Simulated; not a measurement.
Species: Am. Configuration: [Rn] 5f7 7s2. All-electron calculation, scalar-relativistic Kohn-Sham, PBEsol, spin-polarised, spherical densities, point nucleus; open shells are filled with parallel spins first (spin-orbit coupling, left out, can overturn this in heavy ions). Program: a radial shooting solver on a logarithmic mesh with Libxc functionals.

Radial electron density D(r) = 4 pi r^2 rho(r):

r (bohr),D(r) (e/bohr),spin D(r)
0.001012,26.90,0.0000148
0.001187,32.73,0.0000178
0.001393,39.58,0.0000211
0.001635,47.53,0.0000249
0.001918,56.61,0.0000288
0.002251,66.78,0.0000327
0.002663,78.47,0.0000365
0.003125,90.28,0.0000390
0.003668,102.3,0.0000397
0.004304,113.8,0.0000373
0.005051,124.1,0.0000301
0.005927,132.2,0.0000161
0.007011,137.5,-0.00000886
0.008228,138.7,-0.0000458
0.009656,136.3,-0.0000996
0.01133,131.2,-0.000175
0.0133,125.3,-0.000279
0.0156,121.4,-0.000423
0.01831,122.7,-0.000627
0.02166,132.0,-0.000946
0.02542,148.2,-0.00141
0.02983,167.5,-0.00210
0.03501,183.3,-0.00304
0.04108,188.5,-0.00393
0.04821,180.5,-0.00367
0.05703,163.2,0.00129
0.06692,150.5,0.0179
0.07853,152.3,0.0600
0.09216,167.6,0.149
0.1082,181.6,0.311
0.1269,176.5,0.565
0.1501,148.6,0.917
0.1762,121.0,1.26
0.2068,114.3,1.49
0.2426,126.4,1.43
0.2847,133.1,1.04
0.3341,116.1,0.436
0.3953,81.62,-0.00505
0.4638,55.55,0.218
0.5443,45.47,1.31
0.6388,43.14,3.05
0.7496,38.32,4.83
0.8797,29.82,5.96
1.032,21.75,6.08
1.221,16.05,5.27
1.433,12.29,3.99
1.682,8.896,2.66
1.973,5.769,1.59
2.316,3.376,0.867
2.718,1.918,0.447
3.215,1.155,0.211
3.773,0.7943,0.0893
4.427,0.5473,0.0231
5.195,0.3352,-0.00603
6.097,0.1700,-0.0119
7.155,0.06956,-0.00832
8.464,0.02123,-0.00372
9.932,0.005202,-0.00122
11.66,0.0009312,-0.000276
13.68,0.0001172,-0.0000423

D(r) has 4 maxima, at r = 0.00803, 0.0404, 0.113, 0.278 bohr, and minima at 0.0164, 0.0713, 0.199 bohr, inside which lie 1.83, 10.80, 30.14 electrons.

Timing: the calculation behind this took 0.38 s of wall time on one thread (processor not recorded).
